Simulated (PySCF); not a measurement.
**Working with the constants of AcN**

LC-ωPBE constants of AcN, triplet, about 0.2 electrons in the 5f shell (Mulliken) (PySCF, spin-free X2C with a Gaussian nucleus, basis sets Ac ANO-RCC-VDZP, N ANO-RCC-VDZP; masses 227.0277 and 14.0031 u):

| Item | Value |
| --- | --- |
| ωe | 776.5 cm⁻¹ |
| ωexe | 1.75 cm⁻¹ |
| Be | 0.31833 cm⁻¹ |
| αe | 0.00117 cm⁻¹ |
| D (centrifugal) | 2.14e-07 cm⁻¹ |
| De to Ac (6d1 7s2) + N | 3.86 eV |

Give the vibrational terms G(v) and spacings up to v = 3.

G(v) = ωe(v+½) − ωexe(v+½)².

```csv
v,G(v) (cm⁻¹),G(v) − G(v−1),Bv (cm⁻¹)
0,388,,0.3177
1,1161,773,0.3166
2,1930,770,0.3154
3,2696,766,0.3142
```

Spin–orbit coupling is left out, which matters for elements this heavy, above all for dissociation energies. With d or f electrons several states lie close, and the lowest PBE0 determinant need not be the measured ground state.
